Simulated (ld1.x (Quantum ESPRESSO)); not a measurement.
# Building the TM potential for cobalt (Wu–Cohen, scalar-relativistic).

ld1.x (Quantum ESPRESSO) 7.5 was run on this input:

```
&input
   title='Co', zed=27., rel=1, dft='WC', iswitch=3,
   config='[Ar] 3d7 4s2 4p0',
   nld=3, rlderiv=2.55, eminld=-3.0, emaxld=5.0, deld=0.02
 /
 &inputp
   pseudotype=2, tm=.true., lloc=-1, rcloc=0.70,
   nlcc=.true., new_core_ps=.true.,
   file_pseudopw='Co.UPF', file_wfcaegen='ae.wfc', file_wfcncgen='nc.wfc', file_beta='beta', file_chi='chi'
 /
3
4S  1  0   2.00   0.00  1.65  1.65  0.0
4P  2  1   0.00   0.00  2.35  2.35  0.0
3D  3  2   7.00   0.00  0.90  0.90  0.0
 &test
   configts(1)='3d7 4s2 4p0'
 /
```

Command:

```bash
ld1.x < Co.in > Co.out
```

Output (shortened: banner, matrices, multipoles, cross overlaps and the repeated all-electron block are left out):

```
Program LD1 v.7.5
     --------------------------- All-electron run ----------------------------

     Co
     scalar relativistic calculation

     atomic number is 27.00
     dft =WC   lsd =0 sic =0 latt =0  beta=0.20 tr2=1.0E-14
     Exchange-correlation= WC
                           (   1   4  11   4   0   0   0)
     mesh =1193 r(mesh) =  99.89935 a.u. xmin = -7.00 dx = 0.01250
     1 Ry =  13.60569312 eV, c = 137.03599908

     n l     nl                  e(Ry)          e(Ha)          e(eV)
     1 0     1S 1( 2.00)      -557.9187      -278.9594     -7590.8708
     2 0     2S 1( 2.00)       -66.0439       -33.0219      -898.5728
     2 1     2P 1( 6.00)       -56.5922       -28.2961      -769.9764
     3 0     3S 1( 2.00)        -7.5106        -3.7553      -102.1876
     3 1     3P 1( 6.00)        -4.8182        -2.4091       -65.5551
     3 2     3D 1( 7.00)        -0.6054        -0.3027        -8.2369
     4 0     4S 1( 2.00)        -0.4046        -0.2023        -5.5048
     4 1     4P 1( 0.00)        -0.0906        -0.0453        -1.2327

     final scf error:  5.7E-15 reached in  27 iterations

     Etot =   -2785.448441 Ry,   -1392.724220 Ha,  -37897.956695 eV

     Ekin =    2821.382273 Ry,    1410.691137 Ha,   38386.861392 eV
     Encl =   -6673.982381 Ry,   -3336.991191 Ha,  -90804.156191 eV
     Eh   =    1184.920154 Ry,     592.460077 Ha,   16121.659985 eV
     Exc  =    -117.768486 Ry,     -58.884243 Ha,   -1602.321881 eV

     normalization and overlap integrals

     s(1S/1S) =  1.000000  <r> =   0.0562  <r2> =    0.0042  r(max) =   0.0366
     s(2S/2S) =  1.000000  <r> =   0.2556  <r2> =    0.0771  r(max) =   0.2131
     s(2P/2P) =  1.000000  <r> =   0.2250  <r2> =    0.0622  r(max) =   0.1723
     s(3S/3S) =  1.000000  <r> =   0.7740  <r2> =    0.6922  r(max) =   0.6648
     s(3P/3P) =  1.000000  <r> =   0.8162  <r2> =    0.7871  r(max) =   0.6816
     s(3D/3D) =  1.000000  <r> =   1.0716  <r2> =    1.5581  r(max) =   0.6648
     s(4S/4S) =  1.000000  <r> =   2.8689  <r2> =    9.6056  r(max) =   2.3202
     s(4P/4P) =  1.000000  <r> =   4.3741  <r2> =   23.3523  r(max) =   3.1714

     ------------------------ End of All-electron run ------------------------

     --------------------- Generating NC pseudopotential ---------------------

      Generating local potential from pseudized AE potential:
      Matching radius rcloc =   0.7000

      Local pseudo, rcloc= 0.708 Estimated cut-off energy=    48.97 Ry

      Computing core charge for nlcc:

       r > 0.44 : true rho core
      Core charge pseudized with two Bessel functions
      Integrated core pseudo-charge :  11.62

      Wfc   4S  rcut= 1.656  Using Troullier-Martins method

      Wfc   4P  rcut= 2.349  Using Troullier-Martins method

      Wfc   3D  rcut= 0.909  Using Troullier-Martins method

     ------------------- End of pseudopotential generation -------------------

     Computing logarithmic derivative in   2.54832
     Computing logarithmic derivative in   2.54832
     Computing the partial wave expansion
     R is outside the sphere for l=    0 j= 0.00
     R is outside the sphere for l=    1 j= 0.00
     R is outside the sphere for l=    2 j= 0.00

     ---------------------- Testing the pseudopotential ----------------------

     Co
     scalar relativistic calculation

     atomic number is 27.00   valence charge is  9.00
     dft =WC   lsd =0 sic =0 latt =0  beta=0.20 tr2=1.0E-14
     mesh =1193 r(mesh) =  99.89935 xmin = -7.00 dx = 0.01250

     n l     nl             e AE (Ry)        e PS (Ry)    De AE-PS (Ry)
     3 2     3D   1( 7.00)       -0.60540       -0.60538       -0.00002
     1 0     4S   1( 2.00)       -0.40459       -0.40459       -0.00000
     2 1     4P   1( 0.00)       -0.09060       -0.09060       -0.00000

     eps = 1.9E-15  iter =  8

     Etot =   -2785.448441 Ry,   -1392.724220 Ha,  -37897.956695 eV
     Etotps =   -87.871090 Ry,     -43.935545 Ha,   -1195.547079 eV

     Ekin =     104.343727 Ry,      52.171864 Ha,    1419.668735 eV
     Encl =    -192.149973 Ry,     -96.074986 Ha,   -2614.333565 eV
     Ehrt =      55.444222 Ry,      27.722111 Ha,     754.357071 eV
     Ecxc =     -44.828090 Ry,     -22.414045 Ha,    -609.917235 eV
     (Ecc =     -28.843322 Ry,     -14.421661 Ha,    -392.433388 eV)
     Epseu=     -10.680976 Ry,      -5.340488 Ha,    -145.322085 eV

     ---------------------- End of pseudopotential test ----------------------
```

Note: ghost states, extra bound levels that the all-electron valence spectrum of the same l lacks: s at -295.2 eV, p at -103.7 eV. A true bound ghost makes a file unfit for plane-wave use.

Generation and configuration tests took about 2.9 s on one core of a shared server CPU.

Transferability test of the new file with ld1.x, input:

```
&input
   title='Co', zed=27., rel=1, dft='WC', iswitch=2,
   config='[Ar] 3d7 4s2 4p0'
 /
 &test
   file_pseudo='Co.UPF', nconf=8,
   configts(1)='3d7 4s2 4p0',
   configts(2)='3d7 4s1 4p0',
   configts(3)='3d7 4s0 4p0',
   configts(4)='3d6 4s0 4p0',
   configts(5)='3d5 4s0 4p0',
   configts(6)='3d8 4s1 4p0',
   configts(7)='3d7 4s0 4p1',
   configts(8)='3d7 4s1.5 4p0'
 /
```

```bash
ld1.x < Co.test.in > Co.test.out
```

Pseudopotential blocks of its output, shortened (energy terms left out; the distinct warnings before each block abridged to one line each):

```
     ---------------------- Testing the pseudopotential ----------------------

     n l     nl             e AE (Ry)        e PS (Ry)    De AE-PS (Ry)
     3 2     3D   1( 7.00)       -0.60540       -0.60538       -0.00002
     1 0     4S   1( 2.00)       -0.40459       -0.40459       -0.00000
     2 1     4P   1( 0.00)       -0.09060       -0.09060       -0.00000

     eps = 7.7E-15  iter =  5

     Etot =   -2785.448441 Ry,   -1392.724220 Ha,  -37897.956695 eV
     Etotps =   -87.871091 Ry,     -43.935545 Ha,   -1195.547098 eV

     ---------------------- End of pseudopotential test ----------------------

          ---------------------- Testing the pseudopotential ----------------------

     n l     nl             e AE (Ry)        e PS (Ry)    De AE-PS (Ry)
     3 2     3D   1( 7.00)       -1.25058       -1.24599       -0.00459
     1 0     4S   1( 1.00)       -0.93822       -0.93919        0.00097
     2 1     4P   1( 0.00)       -0.54353       -0.54446        0.00093

     eps = 8.4E-15  iter =  9

     Etot =   -2784.782339 Ry,   -1392.391169 Ha,  -37888.893918 eV
     Etotps =   -87.204588 Ry,     -43.602294 Ha,   -1186.478860 eV
     dEtot_ae =       0.666102 Ry
     dEtot_ps =       0.666503 Ry,   Delta E=      -0.000401 Ry

     ---------------------- End of pseudopotential test ----------------------

          Warning: n=2, l=1 expected 0 nodes, found 1
     ---------------------- Testing the pseudopotential ----------------------

     n l     nl             e AE (Ry)        e PS (Ry)    De AE-PS (Ry)
     3 2     3D   1( 7.00)       -1.98893       -1.98193       -0.00700  !
     1 0     4S   1( 0.00)       -1.52349       -1.52906        0.00558  !
     2 1     4P   1( 0.00)       -1.06309       -1.19428        0.13119  !

     eps = 8.7E-16  iter =  9

     Etot =   -2783.556447 Ry,   -1391.778224 Ha,  -37872.214813 eV
     Etotps =   -85.975742 Ry,     -42.987871 Ha,   -1169.759566 eV
     dEtot_ae =       1.891993 Ry
     dEtot_ps =       1.895349 Ry,   Delta E=      -0.003355 Ry

     ---------------------- End of pseudopotential test ----------------------

          Warning: n=1, l=0 expected 0 nodes, found 1
     ---------------------- Testing the pseudopotential ----------------------

     n l     nl             e AE (Ry)        e PS (Ry)    De AE-PS (Ry)
     3 2     3D   1( 6.00)       -3.32022       -3.35265        0.03244  !
     1 0     4S   1( 0.00)       -2.36308       -2.36308        0.00000
     2 1     4P   1( 0.00)       -1.80631       -1.80631        0.00000

     eps = 7.7E-16  iter =  7

     Etot =   -2780.919906 Ry,   -1390.459953 Ha,  -37836.342846 eV
     Etotps =   -83.329951 Ry,     -41.664975 Ha,   -1133.761737 eV
     dEtot_ae =       4.528534 Ry
     dEtot_ps =       4.541140 Ry,   Delta E=      -0.012606 Ry

     ---------------------- End of pseudopotential test ----------------------

          ---------------------- Testing the pseudopotential ----------------------

     n l     nl             e AE (Ry)        e PS (Ry)    De AE-PS (Ry)
     3 2     3D   1( 5.00)       -4.84911       -4.96636        0.11725  !
     1 0     4S   1( 0.00)       -3.30716       -4.15406        0.84690  !
     2 1     4P   1( 0.00)       -2.66340       -2.66340        0.00000

     eps = 1.2E-15  iter =  7

     Etot =   -2776.850617 Ry,   -1388.425309 Ha,  -37780.977345 eV
     Etotps =   -79.189486 Ry,     -39.594743 Ha,   -1077.427842 eV
     dEtot_ae =       8.597824 Ry
     dEtot_ps =       8.681605 Ry,   Delta E=      -0.083782 Ry

     ---------------------- End of pseudopotential test ----------------------

          ---------------------- Testing the pseudopotential ----------------------

     n l     nl             e AE (Ry)        e PS (Ry)    De AE-PS (Ry)
     3 2     3D   1( 8.00)       -0.31306       -0.30708       -0.00598  !
     1 0     4S   1( 1.00)       -0.32148       -0.32671        0.00523  !
     2 1     4P   1( 0.00)       -0.05385       -0.05631        0.00246

     eps = 6.6E-16  iter = 13

     Etot =   -2785.537586 Ry,   -1392.768793 Ha,  -37899.169575 eV
     Etotps =   -87.953324 Ry,     -43.976662 Ha,   -1196.665939 eV
     dEtot_ae =      -0.089145 Ry
     dEtot_ps =      -0.082233 Ry,   Delta E=      -0.006912 Ry

     ---------------------- End of pseudopotential test ----------------------

          ---------------------- Testing the pseudopotential ----------------------

     n l     nl             e AE (Ry)        e PS (Ry)    De AE-PS (Ry)
     3 2     3D   1( 7.00)       -1.36022       -1.35701       -0.00322
     1 0     4S   1( 0.00)       -1.00555       -1.00673        0.00118
     2 1     4P   1( 1.00)       -0.60317       -0.60398        0.00081

     eps = 6.1E-15  iter =  9

     Etot =   -2784.383280 Ry,   -1392.191640 Ha,  -37883.464449 eV
     Etotps =   -86.805326 Ry,     -43.402663 Ha,   -1181.046631 eV
     dEtot_ae =       1.065160 Ry
     dEtot_ps =       1.065765 Ry,   Delta E=      -0.000604 Ry

     ---------------------- End of pseudopotential test ----------------------

          ---------------------- Testing the pseudopotential ----------------------

     n l     nl             e AE (Ry)        e PS (Ry)    De AE-PS (Ry)
     3 2     3D   1( 7.00)       -0.91449       -0.91228       -0.00221
     1 0     4S   1( 1.50)       -0.66355       -0.66381        0.00026
     2 1     4P   1( 0.00)       -0.30616       -0.30639        0.00023

     eps = 5.3E-15  iter =  9

     Etot =   -2785.182224 Ry,   -1392.591112 Ha,  -37894.334632 eV
     Etotps =   -87.604793 Ry,     -43.802396 Ha,   -1191.923926 eV
     dEtot_ae =       0.266217 Ry
     dEtot_ps =       0.266298 Ry,   Delta E=      -0.000082 Ry

     ---------------------- End of pseudopotential test ----------------------
```
